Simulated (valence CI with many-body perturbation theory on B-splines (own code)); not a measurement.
## Og105+: key properties

Level of theory: configuration interaction combined with many-body perturbation theory (CI+MBPT): three valence electrons over a frozen Dirac-Fock core [Ne], a basis of 11 s, 11 p, 9 d, 7 f, 5 g, 2 h, 1 i functions for each j, with the one-electron correlation potential Σ1 (screened to all orders), the two-electron term Σ2, the three-electron term Σ3, Breit, model QED; selected single and double excitations, second order for the rest (own B-spline code, finite nucleus).

No measured spectrum was set against this ion. As an estimate, large intervals hold to a few tenths of a per cent, small ones and those within an open d or f shell to about a per cent. The start configuration was taken from a lighter ion of the sequence.

Levels are named by their leading jj configuration (3d3/2^4 stands for four electrons in 3d with j = 3/2), which in mixed levels can hold well under half, so a name can repeat and another be missing.

Rates and lifetimes use the calculated energies. Strong lines usually hold to 10 to 20 %, long lifetimes can be off by a factor of two.

Question: What is the ground level?

Answer: (3s^2 3p1/2) J=1/2, composition 100 % 3s2.3p 2P°, g = 0.604.

Question: How well does LS coupling describe the low levels?

Answer: Among the lowest 20 levels the leading LS term, summed over configurations, holds 59 % on average. For single configurations the figures are 57 % in LS and 94 % in jj coupling. Terms mix most in the J = 3/2 level at 351.88 Ry, where the leading one holds 35 %.

Question: What is the ionisation energy?

Answer: 22809 eV.

Question: Among levels below 765.62 Ry, which E1 lines absorb most strongly from the ground level?

Answer: to (3s^2 3d3/2) J=3/2 at 0.2719 nm, f = 1.13; to (3s 3p1/2 3p3/2) J=1/2 at 0.2770 nm, f = 0.440; to (3s 3p1/2 3p3/2) J=3/2 at 0.2784 nm, f = 0.226.

Question: What are the static dipole polarisabilities of the lowest levels?

Answer: (3s^2 3p1/2) J=1/2 0.000203 bohr³, of which the core gives 4.87e-06.

Question: Where does the other parity begin?

Answer: At (3s 3p1/2^2) J=1/2, 23.75 Ry.

Timing: the run behind this needed 1.8 min (wall time) on one thread of Arm Neoverse V1. The host was shared with other jobs, which can slow a run.
